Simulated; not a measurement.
The gradient vanishes at this geometry of CH8Si3 (drawn as C1[SiH2][SiH2][SiH2]1).

```xyz
12

C      1.3824     0.0000     0.0000
Si     0.1468    -1.4642    -0.0597
Si    -1.7142     0.0000     0.0000
Si     0.1468     1.4642     0.0597
H      2.0325    -0.0362     0.8861
H      2.0325     0.0362    -0.8861
H      0.2861    -2.2868    -1.3063
H      0.2857    -2.3849     1.1164
H     -2.5853    -0.0500     1.2176
H     -2.5853     0.0500    -1.2176
H      0.2857     2.3849    -1.1164
H      0.2861     2.2868     1.3063
```
Charge 0, spin multiplicity 1.

Is this stationary point a minimum or a saddle point for PBE/def2-TZVP, restricted? Give the evidence from the Hessian.

First-order saddle, 84i cm⁻¹. Vibrational wavenumbers (cm⁻¹): 84i, 265, 293, 302, 383, 417, 431, 525, 564, 567, 619, 652, 662, 702, 742, 803, 881, 884, 903, 950, 964, 1341, 2126, 2132, 2141, 2143, 2143, 2159, 3000, 3055. The lowest imaginary mode moves mainly H6, H5, H7, H12, H11. Stepping along it and relaxing lowers the energy by 1.03 kcal/mol: the bonds are kept (that point against this one: another conformation, Si–C–Si–Si torsions 25° against 0°), and the point group is then Cs (minimum).
